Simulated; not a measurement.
Task: The mean radii <r> (bohr) of the occupied orbitals of an atom or ion are listed with their occupations. Calculated with a radial shooting solver on a logarithmic mesh with Libxc functionals: non-relativistic Kohn-Sham, TPSS, spin-polarised, spherical densities, point nucleus; meta-GGA in the generalised Kohn-Sham scheme.

orbital  occ.      <r>
1s          2  0.01574
2s          2  0.06579
2p          6  0.05546
3s          2   0.1632
3p          6   0.1546
3d         10   0.1338
4s          2   0.3450
4p          6   0.3436
4d         10   0.3380
4f         14   0.3209
5s          2   0.6891
5p          6   0.7103
5d         10   0.7601
6s          2    1.268

Name the element and its charge. Open shells, if any, are filled with parallel spins first.

Result: Z = 96, curium, charge +16: Cm16+ in [Hg]. The 1s radius gives Z: for a bare nucleus <r> = 1.5/Z, 0.01562 bohr for Z = 96, and screening makes it slightly larger (0.01574 here). The occupations add up to 80, and the charge is Z minus that.

Run time: the run behind this took 0.23 s (wall time) on one thread (processor not recorded).
